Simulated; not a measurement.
One change: `CC(F)C(F)(F)CF` becomes `FCCC(F)(F)CF`.

PBE0-D4/def2-TZVP geometries, multiplicity 1. Each molecule was computed in one conformer, which needn't be the lowest.

| property | `CC(F)C(F)(F)CF` |
| --- | --- |
| HOMO energy (PBE0/def2-TZVPP) / eV | -9.35 |
| LUMO energy (B3LYP/def2-TZVPP) / eV | 1.01 |
| HOMO–LUMO gap (PBE0/def2-TZVPP) / eV | 10.71 |
| HOMO–LUMO gap (ωB97M-V/def2-TZVPP) / eV | 14.60 |
| HOMO energy (B3LYP/def2-TZVPP) / eV | -9.16 |
| size of the dipole moment (ωB97M-V/def2-TZVPP) / D | 0.51 |

Task: Give the same properties after the change, and the shifts. (Estimate.)

Result: The calculation gave: 
| property | `FCCC(F)(F)CF` | shift |
| --- | --- | --- |
| HOMO energy (PBE0/def2-TZVPP) / eV | -9.61 | -0.26 |
| LUMO energy (B3LYP/def2-TZVPP) / eV | 0.56 | -0.45 |
| HOMO–LUMO gap (PBE0/def2-TZVPP) / eV | 10.52 | -0.19 |
| HOMO–LUMO gap (ωB97M-V/def2-TZVPP) / eV | 14.46 | -0.14 |
| HOMO energy (B3LYP/def2-TZVPP) / eV | -9.41 | -0.25 |
| size of the dipole moment (ωB97M-V/def2-TZVPP) / D | 1.89 | 1.38 |

With PBE0 the HOMO falls by 0.26 eV and the LUMO falls by 0.45 eV, so the gap narrows by about 0.19 eV. PBE moves the HOMO by -0.23 eV and ωB97M-V by -0.28 eV. Dipoles are sizes alone; their direction can turn.

B3LYP here is the variant with VWN-RPA as its local correlation; programs differ in this.

Positive LUMOs are unbound, so they and the gaps depend on the basis.

Wall-clock times of runs on species here (14 atoms): PBE0-D4/def2-TZVPP single point (2 runs), 9.5 to 12 s each; B97M-V/def2-TZVPP single point (2 runs), 13 to 14 s each; wB97M-V/def2-TZVPP single point (2 runs), 17 to 21 s each; PBE0-D4/def2-TZVP relaxation (2 runs), 17 to 24 s each; PBE0-D4/def2-TZVP vibrational analysis, 4 min. They ran on one NVIDIA H100 GPU, with 2 threads of AMD EPYC 7R13. The hosts and some GPUs were shared, and the program was a development build.
